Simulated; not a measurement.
Spin states of GaCl, started from a rough parent molecule geometry. Each multiplicity (1, 3) was relaxed separately, from its own PBE0/def2-TZVP geometry; that of the singlet:

```xyz
2

Ga    -0.6689    -0.6191    -0.6299
Cl     0.6689     0.6191     0.6299
```

Charge 0. Energies are electronic, without zero-point terms. Runs at multiplicity 5 are not shown (unconverged, doubtful or too high), so this orders the listed states alone. The multiplicity alone is fixed; the spatial state is the one that the search reached.

### Question
Which multiplicity is lowest with frozen-core CCSD(T)/def2-TZVP (unrestricted), and by how much?

### Answer
Singlet < triplet. The singlet lies lowest; the triplet follows 79.1 kcal/mol above it.

```tsv
state	ΔE (kcal/mol)	<S²> of the reference	point group	bonding	Hessian
singlet	0.0	0.00	C∞v	same bonds	minimum
triplet	79.1	2.01	C∞v	same bonds	minimum
```

- singlet: Bonds (Å): Ga1–Cl2 2.212.
- triplet: Bond lengths (Å): Ga1–Cl2 2.162.
